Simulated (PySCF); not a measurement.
Compound: WCp(SnMe3)(CO)3, C11H14O3SnW (singlet state).
Structure used (PBE0-D3(BJ)/def2-SVP), in Å, numbered top down from 1:
```
atom  x, y, z in Å
W1    -1.346   -0.006    0.329
C2     0.103    0.001    2.225
C3    -0.691   -1.181    2.277
C4    -2.051   -0.792    2.417
C5    -2.098    0.639    2.449
C6    -0.767    1.123    2.332
H7     1.190    0.038    2.168
H8    -0.318   -2.203    2.229
H9    -2.901   -1.465    2.512
H10   -2.991    1.247    2.577
H11   -0.463    2.169    2.335
Sn12   1.178    0.023   -1.039
C13    0.974    0.033   -3.181
C14    2.257    1.795   -0.427
C15    2.274   -1.742   -0.439
H16    1.964    0.032   -3.660
H17    0.424    0.931   -3.496
H18    0.419   -0.859   -3.504
H19    1.676    2.688   -0.697
H20    2.431    1.797    0.659
H21    3.229    1.834   -0.940
H22    2.432   -1.758    0.649
H23    1.709   -2.638   -0.732
H24    3.254   -1.761   -0.938
C25   -1.200    1.576   -0.857
O26   -1.126    2.543   -1.488
C27   -3.169   -0.002   -0.456
O28   -4.243   -0.001   -0.869
C29   -1.188   -1.554   -0.898
O30   -1.106   -2.506   -1.551
```

NICS = −σ at a ghost point: NICS(0) at the centroid of the ring atoms, NICS(1) 1 Å to either side along the normal of their mean plane, zz for the tensor component along that normal. Level: GIAO KT2/pcSseg-1 (def2-TZVP on Sn, def2-TZVP on W) (PySCF, non-relativistic apart from core potentials, gas phase) on the PBE0-D3(BJ)/def2-SVP geometry, one conformer. Atoms past krypton carry core potentials. Spin–orbit coupling is left out although an atom past zinc is present.

Ring bond lengths (Å): C2–C3 1.425, C3–C4 1.421, C4–C5 1.432, C5–C6 1.421, C6–C2 1.424.

Problem. Give the NICS values of each ring in ppm.

Solution. 
```json
{"ring": "C2–C3–C4–C5–C6", "type": "5-membered carbocycle", "NICS(0)": "-25.7", "NICS(1), two faces": "-45.9 / -12.4", "NICS(1)zz, two faces": "-52.8 / -32.6", "rms pucker (Å)": "0.00", "centre to ring atoms, mean (Å)": "1.21"}
```

Problem. What can be read from them?

Solution. 
- C2–C3–C4–C5–C6: mean NICS(1)zz -42.7 ppm, shielded. C2, C3, C4, C5, C6 have four or more neighbours, so the value isn't read as a sign of a π ring current. W1, outside the ring, lies only 1.03 Å from a NICS(1) probe, which then mostly feels that atom. The two faces differ by 20.2 ppm, so no symmetry operation interchanges them.

Problem. What is the mean of the two in-plane components of NICS at the first NICS(1) probe listed for ring C2–C3–C4–C5–C6, 1 Å off the ring?

Solution. The isotropic value is a third of the trace: (3 × -45.9 − (-52.8))/2 = -42.4 ppm.

Problem. How shielded are the nuclei of the rings and their hydrogens (means over atoms taken as equivalent)?

Solution. 
```tsv
atoms	environment	σ isotropic (ppm)	principal values of the symmetric part, first atom (ppm)
C2 (×5)	carbon bonded to 2 C, W and H	98.3	46.2, 70.9, 162.4
H7 (×5)	hydrogen on carbon	26.16	19.9, 26.9, 31.7
```

Problem. How do the values depend on the level or the medium?

Solution. 
```tsv
level	NICS(0), C2–C3–C4–C5–C6	mean NICS(1)zz, C2–C3–C4–C5–C6
KT2/pcSseg-1 (def2-TZVP on Sn, def2-TZVP on W), gas	-25.7	-42.7
PBE0/pcSseg-1 (def2-TZVP on Sn, def2-TZVP on W), gas	-25.7	-43.9
```

The geometry is the same throughout.

Cost: of two timed runs behind this (inputs of 30 atoms), the shorter needed 2.4 min of wall time and the longer 3 min, on 2 threads of Intel Xeon 6975P-C. The machines were shared with other jobs, which can slow a run.
